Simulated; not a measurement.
The gradient vanishes at this geometry of WOCl4.

```xyz
6

W      0.3243     0.0416     0.0000
O      2.0362    -0.0402     0.0000
Cl     0.7308     2.3512     0.0000
Cl    -1.9475     1.2644     0.0000
Cl    -1.8090    -1.2778     0.0000
Cl     0.6652    -2.3393     0.0000
```
Charge 0, spin multiplicity 1.

Problem. Minimum or saddle, according to PBE/def2-TZVP with def2 ECPs, restricted?

Solution. Saddle of order 2, 167i, 60i cm⁻¹. Modes (cm⁻¹): 167i, 60i, 67, 108, 151, 194, 226, 288, 308, 328, 368, 939. The lowest imaginary mode moves mainly O2. Stepping along it and relaxing lowers the energy by 130.8 kcal/mol: the bonds are kept, in a shape that is square pyramidal, O at the apex, trans Cl/Cl, Cl/Cl (that point against this one: Cl–W 2.31 against 2.35/2.41/2.51/2.58 Å; sorted bond angles differing by up to 51°), and the point group is then C4v (minimum). Spin–orbit coupling is left out, which matters for heavy atoms.
